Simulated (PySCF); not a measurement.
Eu(NC)3 at several levels of theory

Computed with PySCF 2.14.0 (density fitting, no spin-orbit coupling) at the geometry relaxed with PBE0:

```xyz
7
Eu(NC)3 (singlet in the valence; each metal's 4f electrons, 6 of them, lie in its core potential, out of spins and levels)
Eu    0.0000    0.0000    0.0000
N     2.2361    0.0000    0.0000
C     3.4232   -0.0001    0.0000
N    -1.1180    1.9366    0.0000
C    -1.7115    2.9646    0.0000
N    -1.1181   -1.9365    0.0000
C    -1.7117   -2.9645    0.0000
```

| level | basis | state | HOMO (eV) | gap (eV) | charge on Eu1 (e) | population of f-type functions on Eu1 (polarisation alone where 4f lies in the core) | dipole about the centre of mass (D) | largest force component (eV/Å) |
| --- | --- | --- | --- | --- | --- | --- | --- | --- |
| PBE0 | Eu lcecp-1-SVP with ECP52, N def2-SVP, C def2-SVP | singlet | -8.72 | 5.22 | 1.40 | 0.07 | 0.00 | 0.00 |
| TPSS | the same | singlet | -7.30 | 3.26 | 1.33 | 0.06 | 0.00 | 1.07 |
| M06-L | the same | singlet | -7.37 | 3.92 | 1.54 | 0.06 | 0.00 | 0.40 |
| B3LYP | the same | singlet | -8.44 | 4.62 | 1.31 | 0.06 | 0.00 | 0.17 |
| PBE0 | Eu lcecp-1-TZVP with ECP52, N def2-TZVP, C def2-TZVP | singlet | -8.86 | 5.37 | 1.80 | 0.07 | 0.00 | 0.92 |

In the lcecp rows the 4f levels are missing from HOMO and gap, and the state counts the valence alone.

Charges are Mulliken's, which hang on the basis. The relaxation used the grid (50, 194), these runs (75, 302) or, all-electron (x2c bases, spin-free X2C Hamiltonian), (99, 590).

Q: What does CAM-B3LYP with Eu lcecp-1-SVP with ECP52, N def2-SVP, C def2-SVP give here?

A: state singlet, HOMO (eV) -10.23, gap (eV) 7.53, charge on Eu1 (e) 1.34, population of f-type functions on Eu1 (polarisation alone where 4f lies in the core) 0.07, dipole about the centre of mass (D) 0.00, largest force component (eV/Å) 0.57. Time: 8.3 s on 2 threads of Intel(R) Xeon(R) Platinum 8559C (Emerald Rapids), on a shared host, from an already converged density.

In the first row's basis the gap widens with exact exchange: 3.3 to 3.9 eV for TPSS, M06-L (none); 4.6 to 5.2 eV for B3LYP, PBE0 (a fixed share); 7.5 eV for CAM-B3LYP (rising or full at long range).

A frequency check found unstable modes (1, the lowest at -18 cm⁻¹), so the relaxed geometry is a saddle point, or these are noise. An lcecp potential fixes the number of 4f electrons, so in runs with it no electron can move into or out of that shell.
